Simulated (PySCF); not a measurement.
**Electronic absorption of [RuCp(CO)2(PH3)]+**

Compound: [RuCp(CO)2(PH3)]+, C7H8O2PRu (charge +1 and singlet state).
Cartesian coordinates in Å at the PBE0-D3(BJ)/def2-SVP level; atoms count from 1:
```xyz
19
C7H8O2PRu angstrom
Ru     0.1316    0.2826   -0.3504
C     -1.1073    0.3210    1.5103
C     -0.0920    1.3320    1.5993
C      1.1754    0.6908    1.5726
C      0.9590   -0.7244    1.4662
C     -0.4490   -0.9407    1.4453
H     -2.1836    0.4843    1.5473
H     -0.2632    2.4045    1.6919
H      2.1432    1.1874    1.6419
H      1.7289   -1.4948    1.4645
H     -0.9424   -1.9123    1.3987
C      1.7007    0.4197   -1.3971
O      2.6711    0.5118   -1.9827
C     -0.7191    1.6489   -1.3422
O     -1.2389    2.4982   -1.8915
P     -0.7140   -1.3338   -1.7776
H     -2.0854   -1.6569   -1.6386
H     -0.1329   -2.6225   -1.7018
H     -0.6449   -1.1023   -3.1717
```

Method used: TDDFT CAM-B3LYP/def2-SVPD, vertical, gas phase, core orbitals frozen in the response, def2 core potentials past Kr (PySCF 2.14.0, density-fitted response routines). Spin–orbit coupling is left out.

Question: Predict the UV-vis stick spectrum at this level.

Answer: 

```
state  λ (nm)  E (eV)       f  main configurations (H = HOMO, L = LUMO)
   S1   285.9    4.34  0.0000                                 H→L (85%)
   S2   270.1    4.59   0.014                  H-1→L (64%), H-2→L (20%)
   S3   249.2    4.98   0.037     H→L+1 (48%), H-2→L (16%), H-1→L (11%)
   S4   245.7    5.05  0.0005                             H-1→L+1 (81%)
   S5   242.0    5.12  0.0009      H-2→L (58%), H→L+1 (26%), H-1→L (9%)
   S6   228.1    5.44  0.0001              H-2→L+1 (78%), H-2→L+5 (10%)
   S7   212.9    5.82  0.0026              H-1→L+2 (33%), H-1→L+4 (32%)
   S8   212.0    5.85  0.0012   H→L+4 (26%), H→L+2 (23%), H-1→L+5 (18%)
   S9   206.7    6.00  0.0054     H→L+2 (40%), H-3→L (21%), H→L+4 (19%)
  S10   204.1    6.07  0.0006                  H-3→L (60%), H→L+2 (12%)
```

Triplets (Tamm–Dancoff): T1 3.98 eV, H→L (86%), H-3→L (9%); T2 4.13 eV, H-1→L (79%); T3 4.39 eV, H→L+1 (76%); T4 4.56 eV, H-1→L+1 (76%), H-1→L+5 (10%).

The lowest singlet comes at 286 nm (418 kJ/mol) in the ultraviolet; it is dark (f under 0.0005); its leading configuration is HOMO→LUMO (85%). The most intense listed level is S3 at 4.98 eV (249 nm, f = 0.037), 0.64 eV above S1. For S1 the Löwdin share of ruthenium is 45% in HOMO and 44% in LUMO. The listed states span 1.74 eV. Weighted by f, the mean energy of these states is 5.04 eV. Orbital energies (eV): HOMO-3 -14.49, HOMO-2 -13.85, HOMO-1 -13.04, HOMO -12.98, LUMO -4.38, LUMO+1 -3.97, LUMO+2 -3.52. Only the lowest 10 singlets were computed, as vertical energies without vibronic structure.

On one thread of an Arm Neoverse N1, no GPU, shared host, this took 6.1 min (with the writing of density and orbital grids) and 1.9 GiB of memory at its peak.
